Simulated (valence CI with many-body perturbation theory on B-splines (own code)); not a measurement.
# Cn CVI: what the settings do

Calculated by valence CI with perturbative core correlation (CI+MBPT): five valence electrons over a frozen Dirac-Fock core [He], a basis of 6 s, 6 p, 5 d, 3 f, 1 g functions for each j, with the one-electron correlation potential Σ1, the two-electron term Σ2, the three-electron term Σ3, Breit, model QED; selected CI, second order for the rest, scaled by the run's own slope (own B-spline code, finite nucleus).

The last digits are not significant, and no measured levels were compared; by estimate large intervals hold to a few tenths of a per cent, small ones and those within an open d or f shell to about a per cent. Among the levels kept, up to 2400 cm⁻¹ of a level comes from second order outside the variational space, and about a tenth of that is noise between levels of different J, which matters for small intervals. The start configuration was taken from a lighter ion of the sequence.

The reference run has the lowest level (2s^2 2p1/2^2 2p3/2) J=3/2 and an ionisation energy of 40608.5 eV. Its largest variational space holds 10000 state functions.

Levels are named by their leading jj configuration (3d3/2^4 stands for four electrons in 3d with j = 3/2), which in mixed levels can hold well under half, so a name can repeat and another be missing. Letters in brackets count levels of one name in rising energy.

Changed runs:
A. Davidson tolerance 2e-05 → 0.001; cutoff of virtual states (hartree) 25088 → 80640
B. averaging of valence orbitals over low configurations on → off
C. scale of Σ2 1 → 1.2
D. scale of Σ1 1 → 2 (bad on purpose)

Excitation energies of the reference run in eV, and shifts in cm⁻¹:

| Level | Reference | A | B | C | D |
| --- | --- | --- | --- | --- | --- |
| (2s^2 2p1/2 2p3/2^2) J=3/2 | 11133 | +773 | +35 | +411 | +8455 |
| (2s^2 2p1/2 2p3/2^2) J=5/2 | 11144 | +776 | -6.6 | +482 | +8448 |
| (2s^2 2p1/2 2p3/2^2) J=1/2 | 11259 | +779 | +69 | +536 | +8460 |
| (2s 2p1/2^2 2p3/2^2) J=5/2 | 11750 | +1554 | +159 | -1061 | +137 |
| (2s 2p1/2^2 2p3/2^2) J=1/2 | 11953 | +1567 | +223 | -1151 | +150 |
| (2s 2p1/2^2 2p3/2^2) J=3/2 | 11957 | +1575 | +172 | -1488 | +144 |
| (2s^2 2p1/2^2 3s) J=1/2 | 18999 | -453 | +12 | +467 | +1522 |
| (2s^2 2p1/2^2 3p1/2) J=1/2 | 19188 | -201 | +69 | +214 | -482 |
| (2s^2 2p3/2^3) J=3/2 | 22470 | +1568 | +62 | +630 | +16912 |
| (2s^2 2p1/2^2 3p3/2) J=3/2 | 22480 | +42 | +152 | +247 | +1599 |
| (2s^2 2p1/2^2 3d3/2) J=3/2 | 22625 | +58 | +44 | +391 | +1968 |
| (2s 2p1/2 2p3/2^3) J=3/2 [a] | 22971 | +2252 | +190 | -216 | +8632 |
| Ionisation energy (eV) | 40608.5 | +0.0075 | +0.0022 | +0.047 | +0.27 |

Run times: 3 timed runs behind this took 8.6 to 9.4 s of wall time each, on one thread of Arm Neoverse V1. The hosts were shared, so the times are rough.
